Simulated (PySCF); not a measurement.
Structure problem from calculated spectra and properties.

Formula: C2H6Cl2S2Si.

| Quantity | Value |
| --- | --- |
| NMR, other nuclei | isotropic shieldings of nuclei other than C and H, by class: 285 (1 Si), 564 (2 S), 794 (2 Cl) ppm [GIAO B3LYP/pcSseg-1] |
| Valence photoelectron | vertical ionisation energy: 9.02 eV [ΔSCF PBE0/def2-SVPD] |
| Dipole | 0.75 D [PBE0/def2-SVPD] |
| Triplet | lowest triplet excitation (Tamm–Dancoff): 4.73 eV [TDA PBE0/def2-SVPD] |
| 13C NMR | chemical shifts (computed TMS as zero) by class: 14.1 (2 C) ppm [GIAO B3LYP/pcSseg-1] |
| Rotational structure | rotational constants A, B, C: 1.245, 0.771, 0.742 GHz [PBE0-D3(BJ)/def2-SVP] |

Gas-phase values; electronic properties from PySCF, density fitting. Levels stand in brackets. The structure is a single PBE0-D3(BJ)/def2-SVP conformer in the gas phase; no vibrational or solvent corrections. Each NMR value is the plain mean over a class of atoms that symmetry, rotation or inversion makes alike.

Problem. Give a SMILES that accounts for the data.

Solution. 2 carbons fall into 1 class: carbon bonded to S and 3 H (14.1 ppm, 2 C). The other shieldings belong to: 285 ppm, silicon bonded to 2 Cl and 2 S; 564 ppm, sulfur bonded to C and Si; 794 ppm, chlorine bonded to Si. By its constants the optimised geometry is an asymmetric top. Structure: Si(SMe)2Cl2, `CS[Si](Cl)(Cl)SC`. The assignments are read from this structure; whether some other isomer fits the data as well wasn't checked.

Wall-clock times with 13 atoms in the input: B3LYP/pcSseg-1 NMR shielding, 22 s; PBE0-D3(BJ)/def2-SVP geometry optimisation, 57 s; TDDFT PBE0/def2-SVPD, 1.9 min. They ran on one thread of Arm Neoverse V1. This isn't a like-for-like benchmark. The hosts were shared, so the times are rough.
